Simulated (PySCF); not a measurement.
Computed shifts of a molecule C₃H₄N₂, PySCF with PBE0/pcSseg-1, GIAO, gas phase, equivalent atoms averaged, in ppm (number of nuclei): ¹³C: 139.3 (1), 137.7 (1), 121.1 (1). ¹⁵N: 308.5 (1), 183.6 (1). ¹H: 8.46 (1), 7.75 (1), 7.62 (1), 7.30 (1). References: ¹³C against TMS (σ = 186.3 ppm); ¹⁵N against NH3 (σ = 267.4 ppm); ¹H against TMS (σ = 31.56 ppm), references at their B3LYP-D3(BJ)/def2-TZVP geometries, non-relativistic. The structure is a stationary point at r2SCAN-D4/def2-SVP. The values are those of a single conformer.

Q: Which molecule gave these data?
A) c1cn[nH]c1
B) C1=NCN=C1
C) c1c[nH]cn1
D) C/N=C\C#N

A: C, c1c[nH]cn1
